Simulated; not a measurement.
Question: These are the eigenvalues of the occupied orbitals of an atom or ion with whole-number occupations (eV). Method: Dirac Kohn-Sham, LB94 model potential, spin-unpolarised, spherical densities, finite nucleus; Fermi nuclear charge, rms radius of each element as measured or else 0.836 A^(1/3) + 0.57 fm; computed with a radial shooting solver on a logarithmic mesh with Libxc functionals.

1s1/2: -131852.7
2s1/2: -29993.69
2p1/2: -29268.50
2p3/2: -24688.49
3s1/2: -11622.33
3p1/2: -11333.71
3p3/2: -10137.74
3d3/2: -9745.220

Which element is it, and in what charge state? The configuration may be excited. Open shells, if any, fill j = l - 1/2 first.

Answer: Z = 95, americium, charge +75: Am75+ in [Ar] 3d2. The list shows which subshells hold electrons but not how many an open one holds; the 1s level, -4845.5 hartree, gives Z - s = 98.4 by -(Z - s)^2/2, which with screening and relativity narrows Z to a few neighbours, and the depths of the outer levels then fix element, charge and occupations together.

Run time: the run behind this took 0.05 s (wall time) on one thread (processor not recorded).
